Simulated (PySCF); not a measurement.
Isomers of C5H2F4O2, one GFN2-xTB conformer each. Single-point energies are computed at PBE0/pcSseg-1 (PySCF, gas phase, no added dispersion term), electronic only.

```tsv
SMILES	GFN2-xTB relative energy (kcal/mol)
O=C1O[C@@H](C(F)(F)F)C=C1F	0.0
FC1=COC=C(C(F)(F)F)O1	18.1
FC1=C(C(F)(F)F)OC=CO1	20.0
```

What does PBE0/pcSseg-1 give for the same structures?

```tsv
SMILES	PBE0/pcSseg-1 E (Eh)	PBE0/pcSseg-1 (kcal/mol)	GFN2-xTB (kcal/mol)	point group
O=C1O[C@@H](C(F)(F)F)C=C1F	-740.73146	0.0	0.0	C1
FC1=COC=C(C(F)(F)F)O1	-740.66451	42.0	18.1	Cs
FC1=C(C(F)(F)F)OC=CO1	-740.66193	43.6	20.0	–
```

Both levels put the same isomer lowest; measured from each level's own lowest isomer, the values differ by up to 23.9 kcal/mol (FC1=COC=C(C(F)(F)F)O1: 18.1 against 42.0). As drawn, the lowest has a C=O bond and a C(=O)–O unit, which the highest lacks. Neighbours under 2.5 kcal/mol apart (FC1=COC=C(C(F)(F)F)O1 and FC1=C(C(F)(F)F)OC=CO1) can change places with a better method, another conformer or zero-point energy.

Which frontier levels, dipoles and rotational constants go with these structures?

```tsv
SMILES	HOMO (eV, PBE0/pcSseg-1)	LUMO (eV)	dipole (D)	A, B, C (MHz)
O=C1O[C@@H](C(F)(F)F)C=C1F	-8.90	-2.09	3.95	2147, 777.0, 659.5
FC1=COC=C(C(F)(F)F)O1	-6.51	-1.09	2.38	2059, 767.6, 619.1
FC1=C(C(F)(F)F)OC=CO1	-6.52	-1.00	3.55	1876, 948.1, 706.9
```

Cost: 3 timed runs behind this (PBE0/pcSseg-1 NMR shielding; inputs of 13 atoms) took 30 to 54 s of wall time each, on one thread of various Arm Neoverse processors. The hosts were shared with other jobs, which can slow a run.
